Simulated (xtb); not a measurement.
xtb was given this input:
```
$ xtb mol.xyz --gfn 2 --chrg -1 --uhf 1 --etemp 10000 --json

# file mol.xyz
9

F      1.96340522    -0.18763904    -1.27226976
Si     1.50372962     0.23671197     0.19538769
F      2.57596532    -0.51476360     1.11744875
F      1.99204263     1.75852000     0.27278663
O      0.05945132    -0.00988102     0.68849837
Si    -1.67456426    -0.23398609     0.24990733
F     -1.62664035     0.98995938    -0.81521947
F     -3.34899722    -0.44295146    -0.04394250
F     -1.34287844    -1.59858244    -0.56348334
```

Problem. What is the computed total energy (a free energy at this electronic temperature) (GFN2-xTB (xtb))?

Solution. -36.5834 Eh

Problem. Give the partial charges in atom order at the level GFN2-xTB.

Solution. F1 -0.28, Si2 0.71, F3 -0.30, F4 -0.29, O5 -0.44, Si6 0.59, F7 -0.31, F8 -0.37, F9 -0.31
